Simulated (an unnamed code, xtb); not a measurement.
One start relaxed at several levels (xtb for GFN2-xTB, else the unnamed code in def2-TZVP with def2 ECPs; the unnamed code runs restricted): MoO2Cl2, start shape: square planar, trans Cl/O, Cl/O.

```xyz
5

Mo    -0.1134     0.1027    -0.0468
O     -0.2153     1.5230    -1.3504
O     -1.9466     0.4353     0.4589
Cl     0.0184    -1.7337     1.6389
Cl     2.2570    -0.3274    -0.7005
```
Charge 0, spin multiplicity 1.

The start has about C2v symmetry, which a relaxation tends to keep; saddle points are then followed down their imaginary modes, and whether a run stops on one can hang on numerical noise. Bonds are judged by distance (1.2 times the sum of covalent radii, 1.32 for bridging hydrogen, 1.5 where pieces are held stiffly; atoms across a flat four-ring of two O, N, S or halogen bridges, and doubly bridged s-block atoms, are not joined).

```csv
level,first stationary point,lowering from it (kcal/mol),final structure,point group,Cl–Mo bonds (Å),Mo–O bonds (Å),lowest mode (cm⁻¹),"rough cost (core-s, shared machine)"
GFN2-xTB,minimum,0.0,"same bonds, tetrahedral",C2v,2.146,1.635,121,-
PBE,"saddle of order 2, 236i, 85i cm⁻¹",84.3,"same bonds, tetrahedral",C2v,2.256,1.690,115,200
B3LYP (VWN5),"saddle of order 2, 243i, 73i cm⁻¹",87.0,"same bonds, tetrahedral",C2v,[?],[?],[?],200
```

Estimate the withheld B3LYP (VWN5) entries.


- B3LYP (VWN5), Cl–Mo bonds (Å): 2.262
- B3LYP (VWN5), Mo–O bonds (Å): 1.677
- B3LYP (VWN5), lowest mode (cm⁻¹): 119

GFN2-xTB: The run left the plane of its flat start without a push: numerical noise or an electronic solution of lower symmetry broke it.
